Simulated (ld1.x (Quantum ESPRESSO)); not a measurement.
# Configuration tests for nickel (Ni) (TM semilocal)

nickel (Ni), norm-conserving Troullier–Martins (semilocal form), made with ld1.x (Quantum ESPRESSO) 7.5 (PW91, scalar-relativistic). Core [Ne] 3s2, reference 3p6 3d8 4s2 4p0. Waves: 3p (bound): rc 0.80 bohr; 3d (bound): rc 1.10 bohr; 4s (bound): rc 1.55 bohr. Local part: the s channel. Core correction: none.

Energies are relative to the spin-unpolarised reference configuration 3p6 3d8 4s2 4p0; without spin polarisation the order of configurations can differ from experiment. Not all tests gave a result: 1 of 7 tests not solved or not reliable. Left out of the table: 3p6 3d8 4s1 4p0 (pseudo-atom not self-consistent, printed error -2.5 meV).

| valence configuration | charge | ΔE all-electron (eV) | error AE − PS (meV) |
| --- | --- | --- | --- |
| 3p6 3d8 4s0 4p0 | +2 | 26.801 | -17 |
| 3p6 3d7 4s0 4p0 | +3 | 64.379 | +36 |
| 3p6 3d6 4s0 4p0 | +4 | 122.060 | +47 |
| 3p5 3d8 4s2 4p0 | +1 | 79.587 | -3.4 |
| 3p6 3d7 4s2 4p0 | +1 | 16.212 | +24 |
| 3p6 3d8 4s1.5 4p0 | +0.5 | 3.751 | -0.6 |

Levels in the configuration 3p5 3d8 4s2 4p0:

```
level  all-electron (eV)  pseudo (eV)
   3p            -88.408      -88.319
   3d            -24.895      -24.853
   4s            -15.177      -15.110
```

ld1.x printed “convergence not achieved” for 3 of the counted tests; their residual had stalled under 1e-8, short of the target of 1e-14.

Timing: the run behind this needed 3.1 s of wall time on one thread (processor not recorded).
